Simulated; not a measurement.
Starting geometry of a relaxation: [TiCl3]+, multiplicity 1.

```xyz
4

Ti     0.1399     0.6038     0.4111
Cl     1.8111    -0.3293    -0.4726
Cl    -0.8297    -1.0442     1.3754
Cl    -1.1214     0.7696    -1.3139
```
Charge +1, spin multiplicity 1.

The numbers are results of r2SCAN/def2-TZVP, unrestricted, not measurements.

After 4 energy evaluations the energy has fallen by 20.80 kJ/mol and the intended bonds are there, in a shape that is pyramidal, angles summing to 332°. The end point (C3v): minimum.

Final geometry:
```xyz
4

Ti     0.0777     0.4070     0.2671
Cl     1.9493    -0.2888    -0.4313
Cl    -0.8400    -1.0339     1.5148
Cl    -1.1871     0.9156    -1.3506
```

No other multiplicity that converged ends lower. At the end point <S²> = 0.00. Bonds are judged by distance (1.2 times the sum of covalent radii, 1.32 for bridging hydrogen, 1.5 where pieces are held stiffly; atoms across a flat four-ring of two O, N, S or halogen bridges, and doubly bridged s-block atoms, are not joined).
